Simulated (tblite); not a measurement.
C5H10FS (doublet state).
Z-matrix (Å and degrees, GFN2-xTB geometry), rows numbered from 1:
```
C 
C   1  1.5367
C   2  1.4897  1  111.53
C   3  1.4709  2  120.98  1    76.89
F   4  1.4114  3  113.06  2   -92.03
S   3  1.7263  2  116.95  1   -97.91
C   6  1.8217  3  104.10  2   152.80
H   1  1.0872  2  110.43  3   -57.92
H   1  1.0872  2  110.11  3  -178.27
H   1  1.0872  2  110.08  3    61.78
H   2  1.0947  1  108.78  3   121.24
H   2  1.0916  1  109.06  3  -120.65
H   4  1.0949  3  110.95  2    25.20
H   4  1.0955  3  113.06  2   149.50
H   7  1.0852  6  106.17  3  -165.25
H   7  1.0846  6  109.23  3   -46.12
H   7  1.0862  6  110.12  3    75.85
```

Level: GFN2-xTB in tblite, geometry and Hessian alike; calculated harmonic values, unscaled, isolated species. Against measured fundamentals such values can be off by several per cent, at times by over 20. One conformer, not necessarily the lowest. Open shells enter through the occupations alone, without spin polarisation, and single modes of such species can be off by tens of per cent.

Harmonic wavenumbers (cm⁻¹): 43.6, 53.8, 74.0, 109.2, 164.0, 193.4, 237.7, 272.1, 339.0, 405.4, 461.6, 678.7, 718.9, 818.6, 827.6, 900.9, 927.5, 948.7, 1003.0, 1023.4, 1056.3, 1154.3, 1211.4, 1256.2, 1273.8, 1292.5, 1308.3, 1311.1, 1400.8, 1427.2, 1441.8, 1450.7, 1469.0, 1492.8, 1500.4, 2927.2, 2933.0, 2940.2, 2982.1, 3029.8, 3033.1, 3041.3, 3044.8, 3051.2, 3061.9.

A = 2449, B = 1732, C = 1216 MHz; mass 121.049 u (most abundant isotopes); point group C1, symmetry number 1; spin multiplicity 2.

**Question.** Zero-point energy?

**Answer.** ½Σν̃ = 30146 cm⁻¹ = 86.19 kcal/mol.

**Question.** Give the ideal-gas entropy at 350 K and 1 bar in the rigid-rotor, harmonic-oscillator model (classical rotation).

**Answer.** Translation 41.11, rotation 29.00, vibration 34.67, spin (R ln 2) 1.38: S = 106.2 cal/(mol K).

**Question.** And Cp and H(350 K) − H(0)?

**Answer.** Cp = 38.82 cal/(mol K), of which vibrations give 30.87 (their classical limit is 45 R = 89.4); H(350 K) − H(0) = 8.68 kcal/mol without the zero-point energy, 5.89 from vibrations.

**Question.** Blend soft modes into free rotors: weight 1/[1 + (100 cm⁻¹/ν̃)⁴] for the oscillator and the rest for a rotor with moment μB/(μ + B), μ = h/(8π²ν), B = 10⁻⁴⁴ kg m². What vibrational entropy results?

**Answer.** 30.79 cal/(mol K) in place of 34.67, which changes −T·S at 350 K by +1.36 kcal/mol.

**Question.** How do the functions run with temperature in this model?

**Answer.** 
```csv
T (K),S (cal/(mol K)),Cp (cal/(mol K)),H − H(0) (kcal/mol),G − H(0) (kcal/mol),ln q(vib)
100,72.1,19.7,1.40,-5.81,2.27
200,88.1,27.1,3.75,-13.87,5.16
300,100.5,34.8,6.84,-23.31,7.75
500,121.9,50.0,15.36,-45.61,12.50
800,149.1,65.5,32.88,-86.40,19.07
1000,164.5,72.4,46.70,-117.79,23.10
```

q(vib) and H(0) count from the zero-point level.

Hindered rotation and anharmonicity are outside this model. Other conformers, if any are populated, would add a mixing term that is left out. The structure is chiral; the term R ln 2 for an equal mix with its mirror image is left out.

Run time: the GFN2-xTB harmonic vibrations run behind this (17 atoms in its input) took 0.81 s (wall time) on one thread of Arm Neoverse N1, with a peak memory of 0.18 GiB. The host was shared with other jobs, which can slow a run.
